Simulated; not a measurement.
Stretching the Ge1–H2 bond in GeH2 (SMILES [GeH2]) (multiplicity 1 held, fragments rigid). Energies count from the point at 1.599 Å.
Geometry at that point (charge 0, multiplicity 1):
```xyz
3

Ge     0.00662    -0.00051     0.06581
H     -0.12324    -1.12903    -1.06003
H     -0.08864     1.14542    -1.04582
```

R- and RO- levels are restricted; in cc, def2 and unpolarised 6-31G sets they are followed outwards from rest. U- levels take the lowest unrestricted solution at each point, which mixes spins at long bonds. Curves can end on different states.

Correlated levels freeze the cores. Filled d and f shells under p-block atoms count as core.

Run with an electronic-structure code (Gaussian basis) for Hartree–Fock, density functionals and correlated methods.

**Question.** One of these levels gives 609.6 kJ/mol for the energy at R = 5.118 Å. Name it.
(A) U-CCSD/cc-pVDZ
(B) R-HF/cc-pVDZ
(C) R-CCSD(T)/cc-pVDZ

**Answer.** B, R-HF/cc-pVDZ. The others give 286.5 (U-CCSD/cc-pVDZ), 244.9 (R-CCSD(T)/cc-pVDZ). At so long a bond the restricted reference fails: R-HF ends far too high and R-CCSD(T) turns over and ends too low, so these two values are failures of the methods and not the bond's true energy.

Doubts at one or more of the structures used: a restricted determinant that unrestricted orbitals would lower (R-HF/cc-pVDZ, R-CCSD(T)/cc-pVDZ); a spin-contaminated determinant (U-CCSD/cc-pVDZ); T1 above 0.05 (U-CCSD/cc-pVDZ, R-CCSD(T)/cc-pVDZ); other coupled-cluster roots lie near (R-CCSD(T)/cc-pVDZ).

The program is a quantum-chemistry and plane-wave code.
